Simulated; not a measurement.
Results of a calculation; reference values are marked as such.
Species: the praseodymium ion Pr2+. Configuration: [Xe] 4f3 (the NIST ground configuration). Level of theory: Dirac Kohn-Sham, PBE, spin-unpolarised, spherical densities, point nucleus; open shells are shared between the two j in proportion to 2j + 1; speed of light set to 685.18 atomic units (5 times the physical value, a model run) (a radial shooting solver on a logarithmic mesh with Libxc functionals).

Unscreened Slater integrals over Kohn-Sham orbitals (cm^-1). Large and small components are both included.

integral          value
F0(4f7/2,4f7/2)  193060
F2(4f7/2,4f7/2)   88672
F4(4f7/2,4f7/2)   55036
F6(4f7/2,4f7/2)   39427
F0(4f7/2,4f5/2)  193110
F2(4f7/2,4f5/2)   88695
F4(4f7/2,4f5/2)   55051
G2(4f7/2,4f5/2)   88690
G4(4f7/2,4f5/2)   55048
G6(4f7/2,4f5/2)   39436
F0(4f7/2,5p3/2)  130260
F2(4f7/2,5p3/2)   47432
G2(4f7/2,5p3/2)   27538
G4(4f7/2,5p3/2)   20699
F0(4f7/2,5p1/2)  130450
G4(4f7/2,5p1/2)   20776
F0(4f5/2,4f5/2)  193150
F2(4f5/2,4f5/2)   88719
F4(4f5/2,4f5/2)   55066
F0(4f5/2,5p3/2)  130280
F2(4f5/2,5p3/2)   47423
G2(4f5/2,5p3/2)   27521
G4(4f5/2,5p3/2)   20688
F0(4f5/2,5p1/2)  130460
G2(4f5/2,5p1/2)   27632
F0(5p3/2,5p3/2)  110840
F2(5p3/2,5p3/2)   59905
F0(5p3/2,5p1/2)  110940
G2(5p3/2,5p1/2)   59956
F0(5p1/2,5p1/2)  111030

The calculation behind this needed 0.17 s on one thread (processor not recorded).
